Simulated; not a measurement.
A nudged elastic band was laid between two geometries of GeH$_{8}$OSi$_{2}$ (12 atoms, charge 0, multiplicity 1).

Computed with RKS B3LYP-D4/def2-SVP.

| Property | Result |
| --- | --- |
| movable images | 7 |
| climbing image | yes |
| spring | 5.0 eV/Å² |
| optimiser | quadratic models (default) |
| start path | IDPP |
| force threshold | 0.05 eV/Å |
| iteration limit | 60 |
| end points | relaxed |

First end point:

```xyz
12
Properties=species:S:1:pos:R:3
O -1.995 1.243 -0.627
Ge -0.779 1.534 0.669
Si 0.380 -0.532 1.085
Si 1.017 -1.393 -1.008
H -1.600 0.899 -1.439
H -1.629 2.027 1.854
H 0.209 2.647 0.229
H -0.532 -1.493 1.775
H 1.582 -0.307 1.944
H 2.017 -0.479 -1.637
H -0.189 -1.436 -1.892
H 1.596 -2.765 -0.919
```

Last end point:

```xyz
12
Properties=species:S:1:pos:R:3
O -0.864 1.619 -1.144
Ge -0.650 1.572 0.650
Si 0.412 -0.533 1.144
Si 0.777 -1.490 -0.974
H -1.586 1.054 -1.449
H -2.026 1.762 1.340
H 0.252 2.789 0.932
H -0.470 -1.406 1.977
H 1.700 -0.328 1.873
H 1.696 -0.631 -1.770
H -0.532 -1.604 -1.685
H 1.366 -2.858 -0.860
```

Task: Which bonds break or form, and what moves?

Result: No bond is made or broken. The dihedral H5–O1–Ge2–Si3 goes from -57 to 75°.

Task: Give the energies along the band, and the barrier.

Result: The forces met the threshold. The highest image is number 3 of 0 to 8, 0.017 eV above the first end and 0.050 eV above the last; the last end lies 0.033 eV below the first. A vibrational analysis at the climbing image gives one clearly imaginary mode, 189i cm⁻¹: a first-order saddle point.

| image | path coordinate (Å) | energy (eV) | dihedral H5–O1–Ge2–Si3 (°) |
| --- | --- | --- | --- |
| 0 | 0.00 | 0.000 | -57 |
| 1 | 0.32 | 0.000 | -57 |
| 2 | 0.65 | 0.007 | -39 |
| 3 | 0.97 | 0.017 | -8 |
| 4 | 1.25 | 0.003 | 21 |
| 5 | 1.53 | -0.020 | 47 |
| 6 | 1.81 | -0.029 | 64 |
| 7 | 2.09 | -0.032 | 70 |
| 8 | 2.37 | -0.033 | 75 |

Task: What is the geometry of the highest image?

Result: 
```xyz
12
Properties=species:S:1:pos:R:3:forces:R:3
O -1.597 1.466 -0.898 0.00 0.00 0.00
Ge -0.735 1.574 0.679 -0.01 0.01 0.01
Si 0.377 -0.520 1.100 -0.01 0.00 0.00
Si 0.895 -1.405 -1.016 0.00 0.00 -0.01
H -1.396 0.662 -1.394 0.00 0.00 0.00
H -1.808 1.937 1.729 0.01 0.00 0.00
H 0.294 2.726 0.583 -0.01 0.00 -0.01
H -0.516 -1.461 1.840 0.00 0.00 0.00
H 1.618 -0.302 1.902 0.00 0.00 0.00
H 1.836 -0.490 -1.725 0.00 0.00 0.00
H -0.372 -1.469 -1.812 0.01 0.00 0.00
H 1.483 -2.774 -0.955 0.00 0.00 0.01
```

Task: What are the harmonic wavenumbers there?

Result: 189i, 49, 84, 116, 171, 323, 331, 391, 436, 501, 549, 666, 673, 688, 712, 761, 872, 884, 917, 933, 945, 955, 2097, 2115, 2189, 2202, 2212, 2220, 2228, 3846 cm⁻¹.

The band took 7 iterations and about 4 core-minutes.

The run took 2 min on 2 threads of Intel(R) Xeon(R) 6975P-C (Granite Rapids) (shared host), peak memory 0.35 GiB.
